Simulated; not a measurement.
Reactions of C₂H₆OSn, SMILES `C[C](=O)[SnH3]`.

Gas-phase electronic energies from the program, PBE0-D4/def2-TZVP geometries. CCSD(T)/CBS is the MP2 limit (def2-TZVPP, def2-QZVPP) plus CCSD(T) − MP2 in def2-TZVPP, frozen cores. This one scheme is used for every species, atoms too. Functionals use def2-TZVPP. Open shells (•) are unrestricted, without spin–orbit coupling. Spin–orbit coupling would lower the free atoms: a little for C, O; strongly for Sn. def2 core potentials past Kr. For Sn outer-core shells are correlated without core-valence functions, so the limit isn't a true one: a few kJ/mol of doubt a bond, and 10 to 20 or more in all where bonds break to atoms. One conformer a species, not always the lowest.

```json
{"reaction": "`C[C](=O)[SnH3]` + `[SiH3]S` → `[SiH3][S][SnH3]` + `CC=O`", "HF/CBS(def2) (kJ/mol)": "-108", "MP2/CBS(def2) (kJ/mol)": "-103", "PBE0-D4 (kJ/mol)": "-94"}
{"reaction": "`C[C](=O)[SnH3]` + CH₃OH → `C[O][SnH3]` + `CC=O`", "HF/CBS(def2) (kJ/mol)": "-58", "MP2/CBS(def2) (kJ/mol)": "-42", "PBE0-D4 (kJ/mol)": "-32"}
{"reaction": "`C[C](=O)[SnH3]` → `O=[CH][SnH3]` + `[CH2]` (triplet)", "HF/CBS(def2) (kJ/mol)": "323", "MP2/CBS(def2) (kJ/mol)": "489", "PBE0-D4 (kJ/mol)": "473"}
{"reaction": "`C[C](=O)[SnH3]` + `OCS` → `SC[O][SnH3]` + `CC=O`", "HF/CBS(def2) (kJ/mol)": "-72", "MP2/CBS(def2) (kJ/mol)": "-68", "PBE0-D4 (kJ/mol)": "-57"}
{"reaction": "`C[C](=O)[SnH3]` → `C[O][Sn][CH3]`", "HF/CBS(def2) (kJ/mol)": "-114", "MP2/CBS(def2) (kJ/mol)": "-153", "PBE0-D4 (kJ/mol)": "-124"}
{"reaction": "`C[C](=O)[SnH3]` + `O=C[SiH](O)Cl` → `O=C[SiH](O)[SnH3]` + `CC(=O)Cl`", "HF/CBS(def2) (kJ/mol)": "93", "MP2/CBS(def2) (kJ/mol)": "82", "PBE0-D4 (kJ/mol)": "66"}
{"reaction": "`C[C](=O)[SnH3]` + `BNCC` → `BN(C)CC` + `O=[CH][SnH3]`", "HF/CBS(def2) (kJ/mol)": "71", "MP2/CBS(def2) (kJ/mol)": "69", "PBE0-D4 (kJ/mol)": "69"}
{"reaction": "`C[C](=O)[SnH3]` → 2 C• + 6 H• + O• + Sn•", "HF/CBS(def2) (kJ/mol)": "2427", "MP2/CBS(def2) (kJ/mol)": "3451", "PBE0-D4 (kJ/mol)": "3420"}
{"reaction": "`C[C](=O)[SnH3]` + `C[Si](F)(F)F` → `C[Si](F)(F)[SnH3]` + `CC(=O)F`", "HF/CBS(def2) (kJ/mol)": "120", "MP2/CBS(def2) (kJ/mol)": "124", "PBE0-D4 (kJ/mol)": "95"}
{"reaction": "`C[C](=O)[SnH3]` + `CCC(C)(C)O` → `CCC(C)(C)OC(C)=O` + `[SnH4]`", "HF/CBS(def2) (kJ/mol)": "-76", "MP2/CBS(def2) (kJ/mol)": "-56", "PBE0-D4 (kJ/mol)": "-67"}
```

**Question.** Give the CCSD(T)/CBS values in the same order. (Estimate.)

**Answer.** The program gave: -96, -41, 474, -64, -135, 82, 66, 3433, 120, -57 kJ/mol.

Largest T1 diagnostic: 0.017, for `C[O][Sn][CH3]`.

Wall-clock times of runs on species here (3 to 23 atoms): PBE0-D4/def2-TZVPP single point (22 runs), 0.5 to 23 s each on 2 to 5 threads, plus one NVIDIA H100 GPU for 2 of the runs; PBE0-D4/def2-TZVP relaxation (22 runs), 2.4 s to 1.8 min each on 2 to 5 threads, plus one NVIDIA H100 GPU for 4 of the runs; MP2/def2-QZVPP single point (17 runs), 3.3 to 73 s each on 2 to 5 threads, plus one NVIDIA H100 GPU for 3 of the runs; PBE0-D4/def2-TZVP vibrational analysis (16 runs), 1.9 s to 17 min each on 2 to 4 threads, plus one NVIDIA H100 GPU for one of the runs. They ran on various AMD EPYC, Arm Neoverse and Intel Xeon processors (where recorded). Some hosts and some GPUs were shared, and the program was a development build.
